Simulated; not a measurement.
Trend from Ne2+ to Rn2+: ionisation energy by Delta-SCF between NIST ground configurations, and size. Method: Dirac Kohn-Sham, PBE, spin-unpolarised, spherical densities, finite nucleus; open shells fill j = l - 1/2 first; Fermi nuclear charge, rms radius of each element as measured or else 0.836 A^(1/3) + 0.57 fm; computed with a radial shooting solver on a logarithmic mesh with Libxc functionals.

| species | configuration | IE (eV) | NIST (eV) | kind | -e(HOMO) (eV) | outermost | <r> outermost (bohr) | r at 0.001 e/bohr^3 (bohr) |
|---|---|---|---|---|---|---|---|---|
| Ne2+ | [He] 2s2 2p4 | 67.366 | 63.423 | exp. | 54.763 (2p3/2) | 2s1/2 | 0.829 | 2.38 |
| Ar2+ | [Ne] 3s2 3p4 | 42.484 | 40.74 | semi-emp. | 35.329 (3p3/2) | 3p3/2 | 1.47 | 3.19 |
| Kr2+ | [Ar] 3d10 4s2 4p4 | 36.727 | 35.84 | exp. | 30.656 (4p3/2) | 4p3/2 | 1.75 | 3.48 |
| Xe2+ | [Kr] 4d10 5s2 5p4 | 31.087 | 31.05 | semi-emp. | 26.042 (5p3/2) | 5p3/2 | 2.12 | 3.86 |
| Rn2+ | [Hg] 6p4 | 28.114 | 29 | semi-emp. | 23.486 (6p3/2) | 6p3/2 | 2.33 | 3.99 |

Reference values: NIST Atomic Spectra Database (exp. = measured, semi-emp. = semi-empirical, theory = theoretical value adopted there). Spin polarisation and multiplet splitting are left out, so open shells lie too high by an amount that depends on their filling.

Beside tabulated values, note that spin-unpolarised runs miss the spin-polarisation part of the exchange energy of open shells.

Timing: 10 timed runs behind this needed 0.06 to 0.23 s of wall time each (median 0.13 s), on one thread (processor not recorded).
